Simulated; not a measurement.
These are the eigenvalues of the occupied orbitals of an atom or ion with whole-number occupations (hartree). Calculated with a radial shooting solver on a logarithmic mesh with Libxc functionals: Dirac Kohn-Sham, PBE, spin-unpolarised, spherical densities, finite nucleus; Fermi nuclear charge, rms radius of each element as measured or else 0.836 A^(1/3) + 0.57 fm.

orbital  eigenvalue
1s1/2     -6429.442
2s1/2     -1547.466
2p1/2     -1517.993
2p3/2     -1218.894
3s1/2     -619.1418
3p1/2     -608.2417

Which element is it, and in what charge state? The configuration may be excited. Open shells, if any, fill j = l - 1/2 first.

Answer. Z = 106, seaborgium, charge +92: Sg92+ in [Ne] 3s2 3p2. The list shows which subshells hold electrons but not how many an open one holds; the 1s level, -6429.4 hartree, gives Z - s = 113.4 by -(Z - s)^2/2, which with screening and relativity narrows Z to a few neighbours, and the depths of the outer levels then fix element, charge and occupations together.

Timing: the calculation behind this took 0.05 s of wall time on one thread of Arm Neoverse V2. The host was shared with other jobs, which can slow a run.
